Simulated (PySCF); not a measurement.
Numbering as in the mapped SMILES `[NH2:1][GeH2:2][CH2:3][C:4]([F:5])([F:6])[F:7]`; H(Xn) means a hydrogen on atom n.

Geometry: PBE0-D3(BJ)/def2-SVP; GIAO absolute shieldings from PySCF 2.14, gas phase, non-relativistic, averaged over equivalent atoms.

At PBE0/pcSseg-1 (173 basis functions, 27 s wall time on 1 thread of an Arm Neoverse V1, shared host):
```csv
atoms,σ (ppm)
N1,260.6
Ge2,1405.3
C4,51.2
C3,158.1
F5/F6/F7,246.6
H(Ge2),26.64
H(C3),29.83
H(N1),31.38
```

Q: What do these become at B97-2/pcSseg-2?

A: 
```
   atoms  σ at B97-2/pcSseg-2  change
      N1                254.4    -6.2
     Ge2               1402.9    -2.4
      C4                 46.8    -4.4
      C3                156.9    -1.2
F5/F6/F7                245.6    -1.0
  H(Ge2)                26.73   +0.09
   H(C3)                29.83   +0.00
   H(N1)                31.40   +0.02
```

The largest change is at N1 (nitrogen bonded to Ge, 2 H). Cost: 363 basis functions, 76 s wall time on 1 thread of an Arm Neoverse V1, shared host.

Relativistic effects, spin–orbit coupling among them, are left out; they matter for Ge and for the light atoms bonded to it.
